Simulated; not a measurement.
Several starts with the same atoms were relaxed. CH7OSi2 (charge +1). Multiplicity 1 throughout.

A. [SiH2+]OC[SiH3]
B. [OH2+][SiH2]C=[SiH2]
C. OC[SiH+][SiH3]
D. O[SiH+]C[SiH3]
E. OC[SiH2][SiH2+]

Which candidates end with the intended bonds (B3LYP (VWN5)-D3(BJ)/def2-TZVP, restricted)?

A, B, D, E. The others end as: C → [SiH3][Si@H]1C[OH+]1.

|  | first stationary point | ΔE (kcal/mol) |
|---|---|---|
| A | minimum | 35.6 |
| B | minimum | 27.5 |
| C | minimum | 42.8 |
| D | minimum | 0.0 |
| E | minimum | 66.4 |

ΔE is the electronic energy of the final structure above the lowest one found. Bonds are judged by distance (1.2 times the sum of covalent radii, 1.32 for bridging hydrogen, 1.5 where pieces are held stiffly; atoms across a flat four-ring of two O, N, S or halogen bridges, and doubly bridged s-block atoms, are not joined). An optimiser finds the nearest stationary point, so a lower structure may exist. Each isomer stands in the conformation that its start led to.
